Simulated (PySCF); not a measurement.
Spin states of HAt

Unrestricted PBE0; basis H cc-pVDZ, At cc-pVDZ-PP with ECP60; scalar-relativistic core potentials; PySCF 2.14. Outer shells of the fragments: H 1s1; At 5d10 6s2 6p5.

Followed along the bond (rough minima from three points):

```json
{"2Ms+1": "1", "unpaired": "none", "⟨S²⟩ at the start": "0.00", "R at minimum (Å)": "1.71", "Te (eV)": "0.00"}
{"2Ms+1": "3", "unpaired": "σ ↑, π ↑", "⟨S²⟩ at the start": "2.00", "R at minimum (Å)": "none in the scan", "Te (eV)": "≤ 3.80"}
```

Solutions found at the starting distance of 1.745 Å, counted from the lowest of them; the search is not exhaustive and high or unbound solutions are not listed, so other states can lie among these:

| 2Ms+1 | unpaired | term | E (eV) | ⟨S²⟩ | ⟨Lz²⟩ | μ (D) |
| --- | --- | --- | --- | --- | --- | --- |
| 1 | none | ¹Σ⁺ | 0.00 | 0.00 | 0.00 | -0.19 |
| 3 | σ ↑, π ↑ | ³Π | 4.33 | 2.00 | 1.00 | 1.19 |
| 1 | σ ↑, π ↓ | mixed | 4.50 | 1.00 | 1.00 | 1.11 |
| 3 | σ ↑↑ | ³Σ⁺ | 6.46 | 2.00 | 0.00 | -0.38 |

A term symbol is given only where ⟨S²⟩ and ⟨Lz²⟩ are close to those of a pure state; real π, δ and φ orbitals otherwise mix terms. A positive dipole means H(−)At(+).

These are scalar-relativistic numbers at best; spin–orbit coupling would shift them, the dissociation energy most. Counting both spins, an empty level lies below a filled one in some of these solutions, because spin and occupation are held.

Run time: the PySCF run behind this (2 atoms in its input) took 2.4 s (wall time) on one thread of Arm Neoverse V2. The host was shared, so the time is rough.
